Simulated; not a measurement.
Hs IV, configuration [Rn] 5f14 6d4 6f1 (not the ground configuration). Method: scalar-relativistic Kohn-Sham, LDA (Slater exchange, Perdew-Wang correlation), spin-polarised, spherical densities, point nucleus; open shells are filled with parallel spins first (spin-orbit coupling, left out, can overturn this in heavy ions); computed with a radial shooting solver on a logarithmic mesh with Libxc functionals.

Normalised radial functions P(r) = r R(r), r in bohr:

r         6s down
0.001463   0.1534
0.001716   0.1623
0.002014   0.1702
0.002383   0.1770
0.002796   0.1813
0.003281   0.1828
0.003882   0.1801
0.004555   0.1726
0.005345   0.1591
0.006323   0.1372
0.007421   0.1080
0.008778   0.0680
0.0103     0.0210
0.01209   -0.0336
0.0143    -0.0961
0.01678   -0.1559
0.01969   -0.2093
0.0233    -0.2488
0.02734   -0.2603
0.03208   -0.2364
0.03795   -0.1662
0.04453   -0.0573
0.05268    0.0879
0.06182    0.2286
0.07255    0.3333
0.08582    0.3587
0.1007     0.2715
0.1182     0.0767
0.1398    -0.1915
0.1641    -0.4131
0.1941    -0.4937
0.2278    -0.3549
0.2673    -0.0257
0.3162     0.3905
0.371      0.6623
0.4354     0.6540
0.515      0.3037
0.6044    -0.2386
0.7093    -0.7792
0.839     -1.1443
0.9846    -1.2151
1.165     -1.0410
1.367     -0.7534
1.604     -0.4629
1.897     -0.2318
2.227     -0.0997
2.613     -0.0351
3.091     -0.0092
3.627     -0.0020
4.257     -0.0003
5.035     0.0000
5.909     0.0000
6.99      0.0000
8.203     0.0000
9.626     0.0000
11.39     0.0000
13.36     0.0000

6s down: eigenvalue -140.38 eV, 5 radial nodes at r = 0.0110, 0.0477, 0.124, 0.270, 0.565 bohr, <r> = 1.02 bohr, 90 % of the charge inside 1.43 bohr.

The calculation behind this needed 0.4 s of wall time on one thread (processor not recorded).
